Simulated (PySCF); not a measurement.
Ligands exchanged one at a time, In N(CH3)2-SH. Isolated molecules, 0 K electronic values unless said otherwise. One relaxed conformer stands for each flexible species; it need not be the lowest. Strings in code marks are SMILES.

The numbers are results of PBE-D3(BJ)/def2-TZVP // PBE0-D3(BJ)/def2-SVP run with PySCF, not measurements. All candidates: neutral, multiplicity 1. Excitations are Tamm–Dancoff values on a coarser integration grid. The basis has no diffuse functions, so Rydberg states are missing or too high.

```yaml
T1 excitation (TDA): 2.50 eV
S1 excitation (TDA): 2.80 eV
LUMO: -1.92 eV
```

Task: Identify which member has these values.
A) `C[N](C)[In]([SH])[SH]`
B) `[SH][In]([SH])[SH]`
C) `C[N](C)[In]([SH])[N](C)C`
D) `C[N](C)[In]([N](C)C)[N](C)C`

Result: C, `C[N](C)[In]([SH])[N](C)C`. The others give `C[N](C)[In]([SH])[SH]`: 2.55 eV, 2.84 eV, -2.30 eV; `[SH][In]([SH])[SH]`: 3.50 eV, 3.77 eV, -2.73 eV; `C[N](C)[In]([N](C)C)[N](C)C`: 2.62 eV, 2.94 eV, -1.62 eV
